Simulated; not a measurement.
`FC(Cl)[TeH]` + `C[SiH2]C(=O)O` → `O=C(O)[TeH]` + `C[SiH2]C(F)Cl`  (redistribution)

Calculated with an electronic-structure code (gas phase, PBE0-D4/def2-TZVP geometries, no zero-point term in ΔE). CCSD(T)/CBS is the MP2 limit (def2-TZVPP, def2-QZVPP) plus CCSD(T) − MP2 in def2-TZVPP, frozen cores. Functionals use def2-TZVPP. B3LYP here is the variant with VWN-RPA as its local correlation; programs differ in this. def2 core potentials past Kr. For Te outer-core shells are correlated without core-valence functions, which leaves a few kJ/mol of doubt a bond. Each species was taken in one conformer, which may not be the lowest.

(1) Is it downhill or uphill in electronic energy at CCSD(T)/CBS, and by how much? (Best estimate.)

(2) What do these levels give: B3LYP-D4, ωB97X-V, ωB97M-V, B2PLYP, PBE0, HF/def2-TZVPP, MP2/def2-TZVPP, SCS-MP2/def2-TZVPP, MP2/def2-QZVPP, HF/CBS(def2), MP2/CBS(def2), CCSD/CBS(def2)? (An estimate is asked.)

Largest T1 diagnostic among the species: 0.015.

Answers

(1) The program gave: Downhill: ΔE = -5.7 kcal/mol.

(2) The calculation gave: B3LYP-D4 -6.9, ωB97X-V -6.4, ωB97M-V -6.4, B2PLYP -6.6, PBE0 -7.0, HF/def2-TZVPP -5.8, MP2/def2-TZVPP -6.8, SCS-MP2/def2-TZVPP -6.3, MP2/def2-QZVPP -6.5, HF/CBS(def2) -5.7, MP2/CBS(def2) -6.3, CCSD/CBS(def2) -5.5 kcal/mol.

Wall-clock times of runs on species here (6 to 11 atoms): PBE0-D4/def2-TZVPP single point (4 runs), 1.4 to 3.5 s each; CCSD(T)/def2-TZVPP single point (4 runs), 38 s to 2.5 min each. They ran on 2 to 4 threads of various Arm Neoverse and Intel Xeon processors. The hosts were shared, so the times are rough. The program was a development build.
